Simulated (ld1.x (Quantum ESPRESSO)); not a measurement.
## PBE TM dataset for americium, non-relativistic all-electron reference.

```
Element                 : americium (Am)
Generator               : ld1.x (Quantum ESPRESSO) 7.5
Type                    : norm-conserving Troullier–Martins (Kleinman–Bylander form)
Functional              : PBE
Relativity              : non-relativistic
Frozen core             : [Rn] 5f6
Valence charge          : 3
Reference configuration : 6d2 7s1 7p0
Partial waves           : 7s (bound): rc 4.15 bohr; 7p (bound, empty): rc 3.80 bohr; 6d (bound): rc 3.50 bohr
Local potential         : all-electron potential smoothed inside 2.75 bohr (lloc = -1)
Core correction         : Bessel-smoothed model core inside 3.60 bohr
```

Poles of the logarithmic derivatives, all-electron (AE) and pseudo (PS). Narrow ghost or core levels that the grid stepped over were put in at their known energies. s: poles at 0.5, 3.7 (AE) and 0.5, 2.2 (PS) Ry. p: poles at -1.6, 1.0, 4.3 (AE) and -0.4, 1.0, 3.4 (PS) Ry. d: poles at -0.0, 2.1 (AE) and -0.0, 0.4, 3.0 (PS) Ry. Test radius 4.49 bohr.

* Cutoffs needed: 10 Ry and 12 Ry (the cutoffs (Ry, on a coarse ladder) from which the occupation-weighted sum of valence levels, in a spherical-Bessel basis at the reference potential, stays within 10 and 1 mRy of its value at 400 Ry)
* Ghost test: ghost states, extra bound levels that the all-electron valence spectrum of the same l lacks: s at -32.4 eV, p at -5.3 eV; a true bound ghost makes a file unfit for plane-wave use (spherical-Bessel basis up to 400 Ry, 20 bohr box)
* Configuration tests: 3 of 7 tests not solved or not reliable (1 of them converged, to errors over 20 eV); not counted: 6d0 7s2 7p0 (solver errors, printed error -11.2 eV); 6d0 7s2 7p1 (solver errors, printed error -21.9 eV)

Time and hardware: the run behind this took 2.9 s of wall time on one thread (processor not recorded).
